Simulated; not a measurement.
Reactions of `O[Si](O)(Cl)C[SiH2]Cl`.

Program: an electronic-structure code. Geometries: PBE0-D4/def2-TZVP. ΔE: electronic, gas phase. CCSD(T)/CBS is the MP2 limit (def2-TZVPP, def2-QZVPP) plus CCSD(T) − MP2 in def2-TZVPP, frozen cores. This one scheme is used for every species. DFT in def2-TZVPP. For Ge outer-core shells are correlated without core-valence functions, which leaves a few kJ/mol of doubt a bond. Scalar relativity is left out up to krypton. Each species was taken in one conformer, which may not be the lowest.

```csv
reaction,ωB97M-V (eV),PBE0-D4 (eV),B2PLYP (eV)
`O[Si](O)(Cl)C[SiH2]Cl` + `F[SiH2][SiH2]Cl` → `O[Si](O)(Cl)[SiH2]Cl` + `F[SiH2]C[SiH2]Cl`,0.13,0.12,0.07
`O[Si](O)(Cl)C[SiH2]Cl` + `O[SiH](O)N[SiH2]Cl` → `O[Si](O)(Cl)N[SiH2]Cl` + `O[SiH](O)C[SiH2]Cl`,0.03,0.03,0.03
`O[Si](O)(Cl)C[SiH2]Cl` + `[SiH3]CC[SiH3]` → `O[SiH](O)C[SiH2]Cl` + `[SiH3]CC([SiH3])Cl`,1.84,1.83,1.82
`O[Si](O)(Cl)C[SiH2]Cl` + `C[NH][GeH2][Cl]` → `O[Si](O)(Cl)[GeH2][Cl]` + `CNC[SiH2]Cl`,1.25,1.13,1.22
`O[Si](O)(Cl)C[SiH2]Cl` + `OC[SiH](F)S` → `O[Si](O)(F)C[SiH2]Cl` + `OC[SiH](S)Cl`,-0.08,-0.09,-0.11
`O[Si](O)(Cl)C[SiH2]Cl` + `C=C[SiH](O)Cl` → `O[SiH](Cl)/C=C\[Si](O)(O)Cl` + `C[SiH2]Cl`,0.07,0.04,0.05
`O[Si](O)(Cl)C[SiH2]Cl` + `OO` → `O[Si](O)(O)Cl` + `OC[SiH2]Cl`,-3.22,-3.16,-3.36
`O[Si](O)(Cl)C[SiH2]Cl` + Cl₂ → `O[Si](O)(Cl)Cl` + `ClC[SiH2]Cl`,-1.73,-1.72,-1.82
```

Q: Give the CCSD(T)/CBS values in the same order. (Estimate.)

A: Computed: 0.11, 0.04, 1.81, 1.27, -0.11, 0.08, -3.30, -1.75 eV.

Largest T1 diagnostic: 0.012, for `OC[SiH](F)S`.

Wall-clock times of runs on species here (2 to 15 atoms): PBE0-D4/def2-TZVPP single point (24 runs), 0.45 to 9.5 s each on 2 to 4 threads, plus one NVIDIA H100 GPU for 9 of the runs; PBE0-D4/def2-TZVP vibrational analysis (11 runs), 4 s to 4 min each on 2 to 4 threads, plus one NVIDIA H100 GPU for one of the runs. They ran on various AMD EPYC, Arm Neoverse and Intel Xeon processors (where recorded). Some hosts and some GPUs were shared with other jobs. The program was a development build.
